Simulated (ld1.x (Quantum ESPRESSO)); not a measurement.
Cutoff test, Ir (Z = 77), TM

iridium, norm-conserving Troullier–Martins (Kleinman–Bylander form), made with ld1.x (Quantum ESPRESSO) 7.5 (PBE, fully relativistic). Core [Kr] 4d10 4f14 5s2, reference 5p6 5d7 6s2 6p0. Waves: 6s (bound): rc 2.25 bohr; 5p (bound): rc 1.30 bohr; 5d (bound): rc 1.85 bohr. Local part: all-electron potential smoothed inside 1.70 bohr (lloc = -2). Core correction: a·sin(br)/r model core, default radius (core density twice the valence density).

Open shells are filled in proportion to 2j + 1 (rel_dist='average').

The pseudo-atom Hamiltonian at the reference potential is diagonalised in spherical Bessel functions j_l(qr) that vanish at 20 bohr, with q² up to the cutoff. All-electron valence levels (Ry): 6s -0.4659, 5p1/2 -4.7448, 6p1/2 -0.1218, 5p3/2 -3.7464, 6p3/2 -0.0793, 5d3/2 -0.5808, 5d5/2 -0.4908.

How do the lowest levels (Ry) of each channel move with the cutoff, and are there ghosts?

```tsv
cutoff (Ry)	s #1	s #2	s #3	p1/2 #1	p1/2 #2	p3/2 #1	p3/2 #2	p3/2 #3	d3/2 #1	d3/2 #2	d5/2 #1	f #1	f #2	Σ f·Δε (mRy)
8	-0.4644	0.0050	0.0999	-3.1227	-0.0435	-2.7580	-0.0354	0.0668	-0.0293	0.0746	-0.0239	0.1136	0.2379	10706.2
18	-0.8861	-0.4652	0.0055	-4.5714	-0.1084	-3.6149	-0.0746	0.0556	-0.4357	0.0658	-0.3818	0.1136	0.2379	1738.7
40	-0.9202	-0.4659	0.0055	-4.6768	-0.1158	-3.6900	-0.0775	0.0550	-0.5802	0.0649	-0.4905	0.1136	0.2379	364.9
60	-0.9207	-0.4659	0.0055	-4.7353	-0.1177	-3.7401	-0.0789	0.0547	-0.5807	0.0649	-0.4908	0.1136	0.2379	44.7
110	-0.9207	-0.4659	0.0055	-4.7436	-0.1179	-3.7456	-0.0790	0.0547	-0.5808	0.0649	-0.4908	0.1136	0.2379	6.0
180	-0.9207	-0.4659	0.0055	-4.7448	-0.1179	-3.7464	-0.0791	0.0547	-0.5808	0.0649	-0.4908	0.1136	0.2379	0.4
400	-0.9207	-0.4659	0.0055	-4.7448	-0.1179	-3.7464	-0.0791	0.0547	-0.5808	0.0649	-0.4908	0.1136	0.2379	0.0
```

Result: ghost state, extra bound levels that the all-electron valence spectrum of the same l lacks: s at -12.5 eV (a true bound ghost makes a file unfit for plane-wave use); 10 mRy is reached at 110 Ry and 1 mRy at 140 Ry.

3 of 7 tests not solved or not reliable.

Run time: the calculation behind this took 3.3 s on one thread (processor not recorded).
